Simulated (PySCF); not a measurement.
**Frontier levels across methods**

Species: C2H7BN2.
Numbering: `[CH3:1][B@@H-:2]([NH3+:3])[C:4]#[N:5]` (hydrogens: H6, H7, H8 on C1; H9 on B2; H10, H11, H12 on N3)

Structure used (PBE0-D3(BJ)/def2-SVP), in Å, numbered top down from 1:
```
atom  x, y, z in Å
C1     1.484   -0.194    0.351
B2     0.149    0.293   -0.399
N3    -1.104   -0.615    0.142
C4    -0.288    1.777   -0.047
N5    -0.644    2.843    0.242
H6     1.731   -1.247    0.129
H7     1.437   -0.081    1.449
H8     2.342    0.407    0.013
H9     0.155    0.120   -1.611
H10   -1.983   -0.339   -0.299
H11   -1.219   -0.516    1.153
H12   -0.940   -1.602   -0.062
```

Basis pcSseg-2 throughout (PySCF), one geometry. Isolated species at its PBE0-D3(BJ)/def2-SVP geometry, gas phase.

How do the orbital energies, the gap and the dipole change with the method?

| method | kind | HOMO (eV) | LUMO (eV) | gap (eV) | μ (D) | SCF cycles |
| --- | --- | --- | --- | --- | --- | --- |
| BLYP | GGA | -6.70 | -1.60 | 5.09 | 7.08 | 14 |
| OPBE | GGA | -6.73 | -1.45 | 5.28 | 7.09 | 14 |
| B97-D | GGA | -6.78 | -1.42 | 5.35 | 7.10 | 14 |
| PBE | GGA | -6.80 | -1.56 | 5.23 | 7.09 | 14 |
| KT2 | GGA | -6.83 | -1.56 | 5.27 | 7.00 | 15 |
| KT3 | GGA | -6.86 | -1.77 | 5.09 | 7.00 | 14 |
| BP86 | GGA | -6.89 | -1.43 | 5.46 | 7.12 | 14 |
| LDA | LDA | -6.92 | -1.64 | 5.28 | 7.17 | 14 |
| B97-2 | global hybrid | -7.84 | -0.76 | 7.08 | 7.18 | 14 |
| B3LYP | global hybrid | -7.90 | -1.13 | 6.77 | 7.18 | 14 |
| PBE0 | global hybrid | -8.10 | -0.78 | 7.32 | 7.20 | 14 |
| mPW1PW91 | global hybrid | -8.12 | -0.79 | 7.33 | 7.21 | 14 |
| BHandHLYP | global hybrid | -9.34 | -0.25 | 9.09 | 7.28 | 13 |
| CAM-B3LYP | range-separated hybrid | -9.52 | -0.10 | 9.42 | 7.24 | 14 |
| wB97X-D | range-separated hybrid | -9.98 | 0.99 | 10.97 | 7.27 | 14 |
| LC-wPBE | range-separated hybrid | -10.89 | 1.12 | 12.01 | 7.30 | 14 |
| HF | Hartree–Fock | -11.23 | 1.48 | 12.70 | 7.43 | 12 |

The HOMO spans 4.53 eV, from BLYP down to HF, and the gap runs from 5.09 eV (BLYP) to 12.70 eV (HF). Over the methods BLYP (0 %), OPBE (0 %), B97-D (0 %), PBE (0 %), KT2 (0 %), KT3 (0 %), BP86 (0 %), LDA (0 %), B97-2 (21 %), B3LYP (20 %), PBE0 (25 %), mPW1PW91 (25 %), BHandHLYP (50 %), HF (100 %), a straight line through the gap against the share of exact exchange rises by 0.75 eV for each 10 % (correlation coefficient 0.998). The dipole ranges from 7.00 D (KT3) to 7.43 D (HF). This basis has no diffuse functions.

Time and hardware: 17 timed runs behind this (inputs of 12 atoms) needed 17 to 56 s of wall time each (median 43 s), on one thread of Arm Neoverse V1. For example: HF/pcSseg-2 NMR shielding, 17 s; PBE0/pcSseg-2 NMR shielding, 32 s; LDA/pcSseg-2 NMR shielding, 37 s; PBE/pcSseg-2 NMR shielding, 43 s; OPBE/pcSseg-2 NMR shielding, 43 s; LC-wPBE/pcSseg-2 NMR shielding, 56 s. The times give a sense of scale, and aren't a controlled comparison. The hosts were shared with other jobs, which can slow a run.
